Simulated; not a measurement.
All-electron atom: N2+ in [He] 2s2 2p1 (the NIST ground configuration). Method: non-relativistic Kohn-Sham, LDA (Slater exchange, Perdew-Wang correlation), spin-polarised, spherical densities, point nucleus; open shells are filled with parallel spins first; computed with a radial shooting solver on a logarithmic mesh with Libxc functionals.

Local quantities along the radius. ELF = 1/(1 + alpha^2) is the electron localisation function; alpha = (tau - tau_W)/tau_unif compares the Pauli kinetic energy density with that of the uniform gas (summed over spins); 4 pi r^2 rho is in e/bohr; r v_xc is r times the local exchange-correlation potential of spin up (hartree bohr).

r (bohr)    ELF     alpha  4 pi r^2 rho    r v_xc
0.008781  1.000  0.001145        0.1773  -0.05021
0.009744  1.000  0.001166        0.2154  -0.05547
0.01081   1.000  0.001190        0.2612  -0.06125
0.0119    1.000  0.001216        0.3118  -0.06709
0.01321   1.000  0.001247        0.3769  -0.07400
0.01465   1.000  0.001282        0.4548  -0.08156
0.01613   1.000  0.001320        0.5398  -0.08918
0.0179    1.000  0.001366        0.6484  -0.09816
0.01986   1.000  0.001420        0.7767   -0.1079
0.02186   1.000  0.001477        0.9152   -0.1177
0.02426   1.000  0.001549         1.090   -0.1292
0.0267    1.000  0.001627         1.276   -0.1407
0.02963   1.000  0.001726         1.508   -0.1540
0.03287   1.000  0.001843         1.775   -0.1684
0.03618   1.000  0.001972         2.054   -0.1826
0.04015   1.000  0.002139         2.393   -0.1990
0.04455   1.000  0.002342         2.771   -0.2164
0.04904   1.000  0.002572         3.155   -0.2334
0.05441   1.000  0.002880         3.605   -0.2527
0.06038   1.000  0.003267         4.087   -0.2730
0.06646   1.000  0.003719         4.552   -0.2924
0.07375   1.000  0.004349         5.068   -0.3139
0.08183   1.000  0.005180         5.582   -0.3359
0.09007   1.000  0.006199         6.038   -0.3564
0.09995   1.000  0.007694         6.491   -0.3784
0.1109    1.000  0.009790         6.878   -0.3999
0.1221    1.000   0.01253         7.154   -0.4189
0.1355    1.000   0.01683         7.339   -0.4382
0.1503    0.999   0.02337         7.386   -0.4556
0.1654    0.999   0.03263         7.291   -0.4694
0.1836    0.998   0.04855         7.031   -0.4816
0.2021    0.995   0.07258         6.649   -0.4898
0.2242    0.987    0.1167         6.099   -0.4949
0.2488    0.963    0.1955         5.437   -0.4960
0.2739    0.904    0.3254         4.765   -0.4935
0.3039    0.748    0.5804         4.025   -0.4876
0.3372    0.479     1.042         3.327   -0.4799
0.3712    0.249     1.738         2.771   -0.4731
0.4118    0.116     2.754         2.306   -0.4695
0.457     0.070     3.638         2.011   -0.4736
0.503     0.066     3.752         1.894   -0.4868
0.5582    0.100     2.997         1.919   -0.5116
0.6193    0.208     1.954         2.063   -0.5451
0.6817    0.405     1.211         2.253   -0.5801
0.7564    0.652    0.7312         2.462   -0.6182
0.8394    0.811    0.4822         2.617   -0.6529
0.9239    0.882    0.3656         2.669   -0.6791
1.025     0.916    0.3038         2.604   -0.6987
1.138     0.928    0.2789         2.409   -0.7074
1.252     0.929    0.2769         2.131   -0.7046
1.389     0.921    0.2933         1.760   -0.6894
1.529     0.903    0.3268         1.391   -0.6640
1.697     0.868    0.3894         1.009   -0.6250
1.883     0.804    0.4934        0.6782   -0.5752
2.073     0.703    0.6500        0.4373   -0.5215
2.3       0.534    0.9349        0.2496   -0.4575
2.552     0.324     1.444        0.1294   -0.3901
2.809     0.158     2.309       0.06435   -0.3276
3.117     0.055     4.146       0.02706   -0.2624
3.459     0.015     8.104       0.01006   -0.2024
3.807     0.004     16.29      0.003586   -0.1534
4.224     0.001     37.97      0.001020   -0.1086

On this mesh the ELF has minima near r = 0.50 bohr, which separate the shells, and maxima near 1.3 (0.93).

The calculation behind this took 0.08 s of wall time on one thread (processor not recorded).
